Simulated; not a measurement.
[OsCp(CO)2(PF3)]+ (C7H5F3O2OsP⁺). The state is a triplet with charge 1. Geometry PBE-D4/def2-SVP; atoms count from 1.

```tsv
atom	x (Å)	y (Å)	z (Å)
Os1	0.248	0.614	0.361
C2	-0.910	-0.209	-1.505
C3	-1.145	1.204	-1.409
C4	-1.877	1.444	-0.196
C5	-2.031	0.195	0.498
C6	-1.452	-0.833	-0.322
H7	-0.410	-0.721	-2.338
H8	-0.874	1.958	-2.159
H9	-2.201	2.428	0.174
H10	-2.553	0.044	1.452
H11	-1.450	-1.907	-0.092
C12	0.784	0.252	2.173
O13	1.043	0.068	3.282
C14	1.873	1.522	-0.125
O15	2.813	2.111	-0.447
P16	1.700	-1.631	-0.033
F17	1.085	-2.638	1.053
F18	3.052	-1.213	0.713
F19	2.303	-2.689	-1.080
```

In the def2 sets Os takes a core potential; there is no spin–orbit coupling. At PBE0-D4/def2-SVP a singlet of charge 1 lies 3.03 eV below the triplet, each at its own geometry.

Problem. Estimate the Mulliken populations from the PBE0/def2-SVP orbitals of the program.

Solution. 
```tsv
atom	charge (e)	spin (α − β)	d electrons
Os1	0.00	1.13	6.95
C2	-0.02	0.14	–
C3	0.01	-0.05	–
C4	-0.03	0.25	–
C5	0.01	-0.04	–
C6	-0.03	0.11	–
H7	0.12	-0.01	–
H8	0.12	0.00	–
H9	0.13	-0.01	–
H10	0.12	0.00	–
H11	0.12	0.00	–
C12	0.10	0.03	–
O13	0.00	0.07	–
C14	0.11	0.03	–
O15	0.00	0.06	–
P16	1.07	0.21	–
F17	-0.28	0.01	–
F18	-0.28	0.01	–
F19	-0.27	0.05	–
```
Mulliken values depend strongly on the basis.

Problem. Where does the spin sit?

Solution. Summed by element: Os 1.13, C 0.47, H -0.02, O 0.13, P 0.21, F 0.07, of 2 unpaired in all. Largest on single atoms: Os1 1.13, C4 0.25, P16 0.21.

Problem. And the Mayer bond orders between heavy atoms (over 0.3)?

Solution. Os1–C2 0.38 (2.34 Å); Os1–C3 0.35 (2.33 Å); Os1–C4 0.34 (2.35 Å); Os1–C5 0.36 (2.32 Å); Os1–C6 0.39 (2.33 Å); Os1–C12 0.95 (1.92 Å); Os1–C14 0.95 (1.92 Å); Os1–P16 0.46 (2.70 Å); C2–C3 1.09 (1.44 Å); C2–C6 1.13 (1.44 Å); C3–C4 1.15 (1.44 Å); C4–C5 1.16 (1.44 Å); C5–C6 1.09 (1.44 Å); C12–O13 2.43 (1.15 Å); C14–O15 2.43 (1.15 Å); P16–F17 1.00 (1.60 Å); P16–F18 1.00 (1.60 Å); P16–F19 1.04 (1.61 Å).
